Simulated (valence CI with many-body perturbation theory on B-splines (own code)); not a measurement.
## E1 line list for Fm⁸⁷⁺

Calculated by configuration interaction combined with many-body perturbation theory (CI+MBPT): three valence electrons over a frozen Dirac-Fock core [Ne], a basis of 11 s, 11 p, 10 d, 8 f, 5 g, 2 h functions for each j, with the one-electron correlation potential Σ1, the two-electron term Σ2, the three-electron term Σ3, Breit, model QED; selected CI, second order for the rest, scaled by the run's own slope (own B-spline code, finite nucleus).

No measured spectrum was set against this ion. As an estimate, large intervals hold to a few tenths of a per cent, small ones and those within an open d or f shell to about a per cent.

Lines 101 to 150 of 579 in falling wavelength, among levels below 7341.4 eV, chosen from the strongest by gf and those to the six lowest levels. Wavelengths and rates use the calculated energies. Electric multipoles are in the length gauge, E1 and E2 with the static RPA response of the core. Weak lines are less certain than strong ones. Lines between different terms over intervals too small for the method are left out, as are lines whose strength nearly cancels. The highest levels of a list are the least certain.

Levels are named by their leading jj configuration (3d3/2^4 stands for four electrons in 3d with j = 3/2), which in mixed levels can hold well under half, so a name can repeat and another be missing. Letters in brackets count levels of one name in rising energy.

```tsv
λ vac (Å)	Upper	Lower	A (s⁻¹)	S (a.u.) with core polarisation	S without
19.21	(3p3/2 3d5/2^2) J=7/2 [a]	(3p3/2^2 3d5/2) J=7/2	4.14e+11	1.16e-02	1.17e-02
19.20	(3s 3p3/2 3d5/2) J=1/2	(3s 3p3/2^2) J=1/2	1.54e+12	1.07e-02	1.08e-02
19.18	(3s 3d5/2^2) J=7/2	(3s 3p3/2 3d5/2) J=7/2 [b]	7.42e+11	2.07e-02	2.09e-02
19.17	(3p1/2 3d5/2^2) J=3/2	(3p1/2 3p3/2 3d5/2) J=5/2 [b]	4.36e+11	6.07e-03	6.12e-03
19.16	(3p3/2 3d3/2 3d5/2) J=5/2 [d]	(3p3/2^2 3d3/2) J=3/2 [b]	1.43e+12	2.98e-02	3.01e-02
19.14	(3p1/2 3d5/2^2) J=9/2	(3p1/2 3p3/2 3d5/2) J=7/2 [b]	8.70e+11	3.01e-02	3.04e-02
19.13	(3d3/2 3d5/2^2) J=7/2 [b]	(3p3/2 3d3/2 3d5/2) J=5/2 [c]	3.73e+11	1.03e-02	1.04e-02
19.13	(3p1/2 3d3/2 3d5/2) J=9/2	(3p1/2 3p3/2 3d3/2) J=7/2	1.17e+12	4.02e-02	4.06e-02
19.12	(3d3/2^2 3d5/2) J=7/2	(3p3/2 3d3/2^2) J=7/2	3.29e+11	9.09e-03	9.17e-03
19.12	(3d3/2^2 3d5/2) J=7/2	(3p3/2 3d3/2^2) J=5/2	1.06e+12	2.93e-02	2.96e-02
19.09	(3p3/2 3d5/2^2) J=9/2	(3p3/2^2 3d5/2) J=9/2	1.45e+12	4.97e-02	5.02e-02
19.09	(3p1/2 3d3/2 3d5/2) J=3/2 [a]	(3p1/2 3p3/2 3d3/2) J=1/2 [a]	4.56e+11	6.26e-03	6.32e-03
19.08	(3p3/2 3d5/2^2) J=9/2	(3p3/2^2 3d5/2) J=7/2	8.85e+11	3.03e-02	3.06e-02
19.07	(3s 3p3/2 3d5/2) J=5/2 [a]	(3s 3p3/2^2) J=5/2	1.06e+12	2.18e-02	2.20e-02
19.05	(3p3/2 3d3/2 3d5/2) J=7/2 [c]	(3p3/2^2 3d3/2) J=5/2	2.05e+12	5.60e-02	5.65e-02
19.05	(3d3/2^2 3d5/2) J=1/2	(3p3/2 3d3/2^2) J=1/2	1.12e+12	7.61e-03	7.68e-03
19.05	(3d3/2^2 3d5/2) J=5/2 [b]	(3p3/2 3d3/2^2) J=3/2 [b]	1.35e+12	2.75e-02	2.78e-02
19.04	(3p3/2^2 3d5/2) J=3/2	(3p3/2^3) J=3/2	1.94e+12	2.64e-02	2.66e-02
19.03	(3d3/2 3d5/2^2) J=5/2 [b]	(3p3/2 3d3/2 3d5/2) J=5/2 [c]	5.05e+11	1.03e-02	1.04e-02
19.01	(3s 3d3/2 3d5/2) J=7/2 [a]	(3s 3p3/2 3d3/2) J=5/2 [b]	1.54e+12	4.19e-02	4.23e-02
19.00	(3p3/2 3d3/2 3d5/2) J=5/2 [c]	(3p3/2^2 3d3/2) J=5/2	1.04e+12	2.11e-02	2.13e-02
19.00	(3p3/2 3d5/2^2) J=5/2 [b]	(3p3/2^2 3d5/2) J=5/2 [a]	1.37e+12	2.78e-02	2.81e-02
18.99	(3d3/2 3d5/2^2) J=3/2 [b]	(3p3/2 3d3/2 3d5/2) J=1/2 [b]	8.39e+11	1.13e-02	1.14e-02
18.99	(3s 3p1/2 3d5/2) J=5/2 [b]	(3s 3p1/2 3p3/2) J=3/2 [b]	7.96e+11	1.61e-02	1.63e-02
18.99	(3d3/2 3d5/2^2) J=5/2 [b]	(3p3/2 3d3/2 3d5/2) J=7/2 [c]	4.81e+11	9.74e-03	9.83e-03
18.98	(3p3/2 3d5/2^2) J=3/2 [a]	(3p3/2^2 3d5/2) J=5/2 [a]	1.41e+12	1.91e-02	1.93e-02
18.98	(3p3/2 3d5/2^2) J=1/2	(3p3/2^2 3d5/2) J=1/2	2.66e+12	1.80e-02	1.81e-02
18.97	(3p3/2 3d3/2 3d5/2) J=1/2 [b]	(3p3/2^2 3d3/2) J=3/2 [b]	1.60e+12	1.08e-02	1.09e-02
18.96	(3d3/2^2 3d5/2) J=3/2	(3p3/2 3d3/2^2) J=3/2 [a]	7.71e+11	1.04e-02	1.05e-02
18.96	(3p1/2 3p3/2 3d5/2) J=3/2 [b]	(3p1/2 3p3/2^2) J=1/2	7.49e+11	1.01e-02	1.02e-02
18.96	(3s 3d3/2 3d5/2) J=3/2 [b]	(3s 3p3/2 3d3/2) J=3/2 [b]	6.50e+11	8.74e-03	8.82e-03
18.95	(3p1/2 3d3/2 3d5/2) J=7/2 [a]	(3p1/2 3p3/2 3d3/2) J=5/2 [a]	8.53e+11	2.29e-02	2.31e-02
18.95	(3s 3d5/2^2) J=1/2	(3s 3p3/2 3d5/2) J=3/2 [b]	1.83e+12	1.23e-02	1.24e-02
18.94	(3p3/2 3d5/2^2) J=3/2 [b]	(3p3/2^2 3d5/2) J=5/2 [b]	1.19e+12	1.60e-02	1.61e-02
18.94	(3p1/2 3d3/2 3d5/2) J=3/2 [a]	(3p1/2 3p3/2 3d3/2) J=3/2 [a]	7.89e+11	1.06e-02	1.07e-02
18.94	(3p1/2 3d3/2 3d5/2) J=1/2	(3p1/2 3p3/2 3d3/2) J=1/2 [a]	1.18e+12	7.91e-03	7.98e-03
18.92	(3s 3p3/2 3d5/2) J=5/2 [b]	(3s 3p3/2^2) J=3/2	2.32e+12	4.66e-02	4.70e-02
18.89	(3p1/2 3p3/2 3d5/2) J=5/2 [a]	(3s 3p3/2 3d3/2) J=5/2 [a]	6.98e+11	1.39e-02	1.41e-02
18.89	(3p3/2 3d3/2 3d5/2) J=9/2 [b]	(3p3/2^2 3d3/2) J=7/2	2.37e+12	7.88e-02	7.96e-02
18.89	(3s 3d3/2 3d5/2) J=5/2 [a]	(3s 3p3/2 3d3/2) J=3/2 [a]	1.16e+12	2.31e-02	2.33e-02
18.89	(3p3/2^2 3d5/2) J=5/2 [b]	(3p3/2^3) J=3/2	2.73e+12	5.45e-02	5.50e-02
18.88	(3d3/2 3d5/2^2) J=3/2 [a]	(3p3/2 3d3/2 3d5/2) J=5/2 [b]	5.93e+11	7.88e-03	7.95e-03
18.87	(3p3/2 3d3/2 3d5/2) J=3/2 [b]	(3p3/2^2 3d3/2) J=1/2	1.32e+12	1.75e-02	1.76e-02
18.87	(3s 3p1/2 3d5/2) J=3/2	(3s 3p1/2 3p3/2) J=3/2 [b]	2.57e+11	3.40e-03	3.44e-03
18.86	(3d3/2 3d5/2^2) J=3/2 [a]	(3p3/2 3d3/2 3d5/2) J=3/2 [a]	1.11e+12	1.47e-02	1.49e-02
18.85	(3s 3d5/2^2) J=5/2	(3s 3p3/2 3d5/2) J=3/2 [a]	4.02e+11	7.97e-03	8.04e-03
18.83	(3s^2 3d5/2) J=5/2	(3s^2 3p3/2) J=3/2	1.48e+12	2.92e-02	2.95e-02
18.83	(3d3/2 3d5/2^2) J=7/2 [a]	(3p3/2 3d3/2 3d5/2) J=7/2 [a]	7.94e+11	2.09e-02	2.11e-02
18.82	(3p1/2 3d3/2 3d5/2) J=5/2 [a]	(3p1/2 3p3/2 3d3/2) J=5/2 [a]	4.97e+11	9.80e-03	9.89e-03
18.80	(3d3/2 3d5/2^2) J=3/2 [b]	(3p3/2 3d3/2 3d5/2) J=5/2 [d]	1.63e+12	2.14e-02	2.15e-02
```

Cost: a run of the calculation behind this took 68 s of wall time on one thread of Arm Neoverse V1. The host was shared with other jobs, which can slow a run.
